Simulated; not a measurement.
Reactions of C₂H₄AlCl (`C=[CH][AlH][Cl]`).

Isolated molecules relaxed with PBE0-D4/def2-TZVP; ΔE leaves out vibrations. CBS: MP2 limit from def2 TZ/QZ plus the TZ coupled-cluster correction, frozen cores. This one scheme is used for every species. For Se outer-core shells are correlated without core-valence functions, which leaves a few kJ/mol of doubt a bond. Scalar relativity is left out up to krypton. One conformer a species, not always the lowest.

```json
{"reaction": "`C=[CH][AlH][Cl]` + CH₃SH → `C[S][AlH][Cl]` + `C=C`", "HF/CBS(def2) (kcal/mol)": "-23.0", "CCSD(T)/CBS(def2) (kcal/mol)": "-24.0"}
{"reaction": "`C=[CH][AlH][Cl]` + `N=C[SiH2]O` → `O[SiH2][AlH][Cl]` + `C=CC=N`", "HF/CBS(def2) (kcal/mol)": "8.4", "CCSD(T)/CBS(def2) (kcal/mol)": "7.2"}
{"reaction": "`C=[CH][AlH][Cl]` + `CNC` → `C[N](C)[AlH][Cl]` + `C=C`", "HF/CBS(def2) (kcal/mol)": "-19.2", "CCSD(T)/CBS(def2) (kcal/mol)": "-20.9"}
{"reaction": "`C=[CH][AlH][Cl]` + H₂ → `[AlH2][Cl]` + `C=C`", "HF/CBS(def2) (kcal/mol)": "-7.3", "CCSD(T)/CBS(def2) (kcal/mol)": "-1.4"}
{"reaction": "`C=[CH][AlH][Cl]` + `OC[SeH]` → `C=C[Se]CO` + `[AlH2][Cl]`", "HF/CBS(def2) (kcal/mol)": "12.3", "CCSD(T)/CBS(def2) (kcal/mol)": "10.1"}
{"reaction": "`C=[CH][AlH][Cl]` + NH₃ → `[NH2][AlH][Cl]` + `C=C`", "HF/CBS(def2) (kcal/mol)": "-22.9", "CCSD(T)/CBS(def2) (kcal/mol)": "-20.8"}
{"reaction": "`C=[CH][AlH][Cl]` + `C[SiH2]O` → `C=CO[SiH2]C` + `[AlH2][Cl]`", "HF/CBS(def2) (kcal/mol)": "16.0", "CCSD(T)/CBS(def2) (kcal/mol)": "17.8"}
```

Largest T1 diagnostic: 0.012, for `N=C[SiH2]O`.

Wall times of runs on species here (2 to 13 atoms): PBE0-D4/def2-TZVP relaxation (17 runs), 0.15 s to 2.5 min each on 2 to 4 threads, plus one NVIDIA H100 GPU for one of the runs; PBE0-D4/def2-TZVP vibrational analysis (16 runs), 0.15 s to 8.1 min each on 2 to 4 threads. They ran on various AMD EPYC, Arm Neoverse and Intel Xeon processors (where recorded). Some hosts and some GPUs were shared, and the program was a development build.
